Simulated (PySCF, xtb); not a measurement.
trans-dichloroethylene cation (C2H2Cl2), SMILES Cl/C=C/Cl (connectivity only; charge and spin as stated), charge +1, multiplicity 2.

Harmonic wavenumbers (cm⁻¹) from GFN2-xTB (xtb) at its own minimum, in rising order: 166, 232, 343, 777, 827, 866, 870, 1149, 1207, 1377, 2986, 2994.

Task: What does PBE-D3(BJ)/def2-SVP in PySCF give at its own minimum? (The exact figures need the calculation; the answer reports its results.)

Result: 162, 239, 357, 814, 830, 920, 939, 1197, 1226, 1427, 3111, 3113. Paired by order, the mean absolute difference is 46 cm⁻¹ and the zero-point energies are 19.7 and 20.5 kcal/mol.
